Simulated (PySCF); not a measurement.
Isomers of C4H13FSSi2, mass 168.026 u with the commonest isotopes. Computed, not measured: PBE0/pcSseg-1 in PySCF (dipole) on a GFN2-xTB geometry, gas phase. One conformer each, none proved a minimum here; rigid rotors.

Question: Order these by rotational constant B, smallest first.
A. `[CH3:1][CH2:2][S:3][Si@@H:4]([CH2:5][F:6])[CH2:7][SiH3:8]` with C1–C2–S3–Si4 82°, C2–S3–Si4–C5 62°, S3–Si4–C5–F6 166°, S3–Si4–C7–Si8 -62°
B. `[CH3:1][C:2]([CH3:3])([CH2:4][SH:5])[SiH2:6][SiH2:7][F:8]` with C1–C2–C4–S5 59°, C2–C4–S5–H 75°, C1–C2–Si6–Si7 56°, C2–Si6–Si7–F8 60°
C. `[CH3:1][C@@H:2]([CH2:3][SH:4])[Si@@H:5]([F:6])[CH2:7][SiH3:8]` with C1–C2–C3–S4 -63°, C2–C3–S4–H -61°, C1–C2–Si5–F6 180°, C2–Si5–C7–Si8 179°
D. `[CH3:1][C@H:2]([SH:3])[CH2:4][SiH2:5][SiH2:6][CH2:7][F:8]` with C1–C2–S3–H -64°, C1–C2–C4–Si5 174°, C2–C4–Si5–Si6 44°, C4–Si5–Si6–C7 55°, Si5–Si6–C7–F8 -52°

Answer: C (465.6 MHz), B (662.6 MHz), A (680.7 MHz), D (728.5 MHz).

Question: Order these by rotational constant C, largest first.
A. `[CH3:1][CH2:2][S:3][Si@@H:4]([CH2:5][F:6])[CH2:7][SiH3:8]` with C1–C2–S3–Si4 82°, C2–S3–Si4–C5 62°, S3–Si4–C5–F6 166°, S3–Si4–C7–Si8 -62°
B. `[CH3:1][C@@H:2]([CH2:3][SH:4])[Si@@H:5]([F:6])[CH2:7][SiH3:8]` with C1–C2–C3–S4 -63°, C2–C3–S4–H -61°, C1–C2–Si5–F6 180°, C2–Si5–C7–Si8 179°
C. `[CH3:1][C@H:2]([SH:3])[CH2:4][SiH2:5][SiH2:6][CH2:7][F:8]` with C1–C2–S3–H -64°, C1–C2–C4–Si5 174°, C2–C4–Si5–Si6 44°, C4–Si5–Si6–C7 55°, Si5–Si6–C7–F8 -52°
D. `[CH3:1][C:2]([CH3:3])([CH2:4][SH:5])[SiH2:6][SiH2:7][F:8]` with C1–C2–C4–S5 59°, C2–C4–S5–H 75°, C1–C2–Si6–Si7 56°, C2–Si6–Si7–F8 60°

Answer: C (635.3 MHz), D (546.8 MHz), A (535.0 MHz), B (449.5 MHz).

Question: Order these by rotational constant A, smallest first.
A. `[CH3:1][C@H:2]([SH:3])[CH2:4][SiH2:5][SiH2:6][CH2:7][F:8]` with C1–C2–S3–H -64°, C1–C2–C4–Si5 174°, C2–C4–Si5–Si6 44°, C4–Si5–Si6–C7 55°, Si5–Si6–C7–F8 -52°
B. `[CH3:1][C:2]([CH3:3])([CH2:4][SH:5])[SiH2:6][SiH2:7][F:8]` with C1–C2–C4–S5 59°, C2–C4–S5–H 75°, C1–C2–Si6–Si7 56°, C2–Si6–Si7–F8 60°
C. `[CH3:1][CH2:2][S:3][Si@@H:4]([CH2:5][F:6])[CH2:7][SiH3:8]` with C1–C2–S3–Si4 82°, C2–S3–Si4–C5 62°, S3–Si4–C5–F6 166°, S3–Si4–C7–Si8 -62°
D. `[CH3:1][C@@H:2]([CH2:3][SH:4])[Si@@H:5]([F:6])[CH2:7][SiH3:8]` with C1–C2–C3–S4 -63°, C2–C3–S4–H -61°, C1–C2–Si5–F6 180°, C2–Si5–C7–Si8 179°

Answer: A (1454 MHz), C (1498 MHz), B (1662 MHz), D (2337 MHz).

| SMILES | point group | Ia (u·Å²) | Ib (u·Å²) | Ic (u·Å²) | κ | μa (D) | μb (D) | μc (D) |
| --- | --- | --- | --- | --- | --- | --- | --- | --- |
| C[C@@H](CS)[Si@@H](F)C[SiH3] | C1 | 216.26 | 1085.45 | 1124.20 | -0.98 | 0.80 | 1.25 | 0.60 |
| CC(C)(CS)[SiH2][SiH2]F | C1 | 304.01 | 762.71 | 924.27 | -0.79 | 0.39 | 2.70 | 0.14 |
| CCS[Si@@H](CF)C[SiH3] | C1 | 337.45 | 742.41 | 944.60 | -0.70 | 1.73 | 0.38 | 0.09 |
| C[C@H](S)C[SiH2][SiH2]CF | C1 | 347.47 | 693.76 | 795.53 | -0.77 | 0.49 | 0.21 | 1.06 |

Time and hardware: 4 timed runs behind this (PBE0/pcSseg-1 NMR shielding; inputs of 21 atoms) took 34 s to 2.5 min of wall time each, on one thread of various Arm Neoverse and Intel Xeon processors. The hosts were shared with other jobs, which can slow a run.
